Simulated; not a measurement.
Values are calculated unless marked as measured or tabulated.
All-electron atom: Cf+ in [Rn] 5f9 7s1 7p1 (not the ground configuration).

Level of theory: Dirac Kohn-Sham, PBE, spin-unpolarised, spherical densities, point nucleus; open shells fill j = l - 1/2 first (a radial shooting solver on a logarithmic mesh with Libxc functionals).

Energy parts (eV):
part                       energy
total                  -900936.45
kinetic                1150950.42
electron-nucleus      -2368752.22
Hartree                 331540.53
exchange-correlation    -14675.17

Orbitals (lengths in bohr, moments of r in powers of bohr):
orbital  occ.  eigenvalue (eV)      <r^2>      <r>  small-component weight
1s1/2       2        -135467.0  0.0002170  0.01237                1.49e-01
2s1/2       2        -25934.72   0.003165  0.05106                3.55e-02
2p1/2       2        -25044.25   0.002151  0.04099                3.56e-02
2p3/2       4        -19770.96   0.003310  0.05209                2.92e-02
3s1/2       2        -6685.406    0.02055   0.1334                1.23e-02
3p1/2       2        -6283.242    0.01835   0.1249                1.22e-02
3p3/2       4        -5047.883    0.02440   0.1448                1.03e-02
3d3/2       4        -4432.705    0.01816   0.1244                1.02e-02
3d5/2       6        -4192.142    0.01975   0.1301                9.79e-03
4s1/2       2        -1773.983    0.09405   0.2884                4.56e-03
4p1/2       2        -1589.957    0.09314   0.2858                4.45e-03
4p3/2       4        -1257.704     0.1192   0.3240                3.73e-03
4d3/2       4        -971.6902     0.1167   0.3182                3.52e-03
4d5/2       6        -912.1681     0.1247   0.3293                3.35e-03
4f5/2       6        -535.4001     0.1142   0.3132                3.01e-03
4f7/2       8        -519.0881     0.1179   0.3185                2.94e-03
5s1/2       2        -414.2532     0.3886   0.5894                1.56e-03
5p1/2       2        -339.6198     0.4164   0.6088                1.45e-03
5p3/2       4        -255.1873     0.5334   0.6893                1.19e-03
5d3/2       4        -147.0762     0.6509   0.7571                9.75e-04
5d5/2       6        -134.5239     0.6993   0.7847                9.16e-04
5f5/2       6         -17.8075      1.542    1.125                4.82e-04
5f7/2       3         -16.0935      1.649    1.160                4.58e-04
6s1/2       2         -68.6377      1.864    1.292                3.83e-04
6p1/2       2         -46.3878      2.315    1.435                3.08e-04
6p3/2       4         -32.7250      3.209    1.688                2.21e-04
7s1/2       1         -11.3941      12.64    3.361                5.45e-05
7p1/2       1          -7.4309      18.86    4.099                3.55e-05
7p3/2       0          -6.0892      24.96    4.722                2.77e-05

The highest occupied level is 7p1/2 at -7.431 eV. The density falls to 0.001 e/bohr^3 at r = 4.95 bohr.

Cost: the run behind this needed 0.27 s on one thread (processor not recorded).
